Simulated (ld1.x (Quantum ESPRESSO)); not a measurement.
**Logarithmic derivatives: potassium (K), ultrasoft**

- Element: potassium
- Generator: ld1.x (Quantum ESPRESSO) 7.5
- Type: ultrasoft
- Functional: PBE
- Relativity: scalar-relativistic
- Frozen core: [Ne]
- Valence charge: 9
- Reference configuration: 3s2 3p6 4s1 4p0
- Partial waves: 3s (bound): rcut 1.70, rcutus 2.15 bohr; 4s (bound): rcut 1.70, rcutus 2.15 bohr; 3p (bound): rcut 2.30, rcutus 2.50 bohr; 4p (bound, empty): rcut 2.30, rcutus 2.50 bohr; 3d channel at -0.17 Ry: rcut 1.70, rcutus 2.15 bohr; 3d channel at 2.6 Ry: rcut 1.70, rcutus 2.15 bohr
- Local potential: all-electron potential smoothed inside 2.25 bohr (lloc = -2)
- Core correction: Bessel-smoothed model core inside 1.25 bohr
- Augmentation charge: built from norm-conserving waves at rcut, not smoothed further

The phase is arctan(r·u′/u) with u = r·R(r), unwrapped; energies in Ry, scanned from -5 to 5 Ry. A pole is an energy at which the radial function vanishes at the test radius. The pseudo phase is shifted by a multiple of π to meet the all-electron one at the reference energy, and phase errors are pseudo minus all-electron; the curves can meet again beyond the range given. Levels narrower than the energy grid can be missing from the lists of poles.

Q: For each channel, where are the poles, and over which energies does the pseudopotential scatter like the atom?

A:

```json
{"channel": "s", "radius (bohr)": "2.72", "reference energy (Ry)": "-0.17", "poles, all-electron": "-2.50, 3.41", "poles, pseudo": "-2.55, -0.70", "unbroken range about the reference energy with phases within 0.05 rad": "not even at the reference energy", "phase error 1 Ry above the reference energy (rad)": "+1.239"}
{"channel": "p", "radius (bohr)": "2.72", "reference energy (Ry)": "-0.06", "poles, all-electron": "-1.19, 4.24", "poles, pseudo": "-1.22, 0.25", "unbroken range about the reference energy with phases within 0.05 rad": "-1.3 to -0.1", "phase error 1 Ry above the reference energy (rad)": "-2.534"}
{"channel": "d", "radius (bohr)": "2.72", "reference energy (Ry)": "-0.17", "poles, all-electron": "0.81", "poles, pseudo": "0.95, 2.29", "unbroken range about the reference energy with phases within 0.05 rad": "not even at the reference energy", "phase error 1 Ry above the reference energy (rad)": "+0.053"}
```

A Bessel basis up to 400 Ry misses an occupied level by 0.56 Ry, so cutoffs and ghosts were not judged. The potential misses its own reference levels by up to 0.6 eV.

Phases in the s channel:

```json
{"E (Ry)": "-5.00", "all-electron": "1.387", "pseudo": "4.530"}
{"E (Ry)": "-4.74", "all-electron": "1.381", "pseudo": "4.523"}
{"E (Ry)": "-4.48", "all-electron": "1.373", "pseudo": "4.515"}
{"E (Ry)": "-4.22", "all-electron": "1.363", "pseudo": "4.505"}
{"E (Ry)": "-3.96", "all-electron": "1.352", "pseudo": "4.494"}
{"E (Ry)": "-3.70", "all-electron": "1.337", "pseudo": "4.479"}
{"E (Ry)": "-3.44", "all-electron": "1.315", "pseudo": "4.457"}
{"E (Ry)": "-3.18", "all-electron": "1.278", "pseudo": "4.416"}
{"E (Ry)": "-2.92", "all-electron": "1.181", "pseudo": "4.292"}
{"E (Ry)": "-2.66", "all-electron": "-0.615", "pseudo": "1.930"}
{"E (Ry)": "-2.40", "all-electron": "-1.661", "pseudo": "1.461"}
{"E (Ry)": "-2.14", "all-electron": "-1.748", "pseudo": "1.391"}
{"E (Ry)": "-1.88", "all-electron": "-1.791", "pseudo": "1.353"}
{"E (Ry)": "-1.62", "all-electron": "-1.825", "pseudo": "1.322"}
{"E (Ry)": "-1.36", "all-electron": "-1.858", "pseudo": "1.288"}
{"E (Ry)": "-1.10", "all-electron": "-1.896", "pseudo": "1.238"}
{"E (Ry)": "-0.84", "all-electron": "-1.942", "pseudo": "1.042"}
{"E (Ry)": "-0.58", "all-electron": "-2.003", "pseudo": "-1.804"}
{"E (Ry)": "-0.32", "all-electron": "-2.090", "pseudo": "-1.909"}
{"E (Ry)": "-0.06", "all-electron": "-2.223", "pseudo": "-1.980"}
{"E (Ry)": "0.20", "all-electron": "-2.447", "pseudo": "-2.059"}
{"E (Ry)": "0.46", "all-electron": "-2.844", "pseudo": "-2.166"}
{"E (Ry)": "0.72", "all-electron": "-3.418", "pseudo": "-2.321"}
{"E (Ry)": "0.98", "all-electron": "-3.906", "pseudo": "-2.563"}
{"E (Ry)": "1.24", "all-electron": "-4.194", "pseudo": "-2.930"}
{"E (Ry)": "1.50", "all-electron": "-4.359", "pseudo": "-3.389"}
{"E (Ry)": "1.76", "all-electron": "-4.462", "pseudo": "-3.788"}
{"E (Ry)": "2.02", "all-electron": "-4.532", "pseudo": "-4.057"}
{"E (Ry)": "2.28", "all-electron": "-4.583", "pseudo": "-4.228"}
{"E (Ry)": "2.54", "all-electron": "-4.623", "pseudo": "-4.340"}
{"E (Ry)": "2.80", "all-electron": "-4.654", "pseudo": "-4.419"}
{"E (Ry)": "3.06", "all-electron": "-4.681", "pseudo": "-4.476"}
{"E (Ry)": "3.32", "all-electron": "-4.705", "pseudo": "-4.520"}
{"E (Ry)": "3.58", "all-electron": "-4.726", "pseudo": "-4.554"}
{"E (Ry)": "3.84", "all-electron": "-4.745", "pseudo": "-4.582"}
{"E (Ry)": "4.10", "all-electron": "-4.764", "pseudo": "-4.606"}
{"E (Ry)": "4.36", "all-electron": "-4.784", "pseudo": "-4.625"}
{"E (Ry)": "4.62", "all-electron": "-4.803", "pseudo": "-4.643"}
{"E (Ry)": "4.88", "all-electron": "-4.824", "pseudo": "-4.658"}
```

Time and hardware: the calculation behind this needed 3.7 s on one thread (processor not recorded).
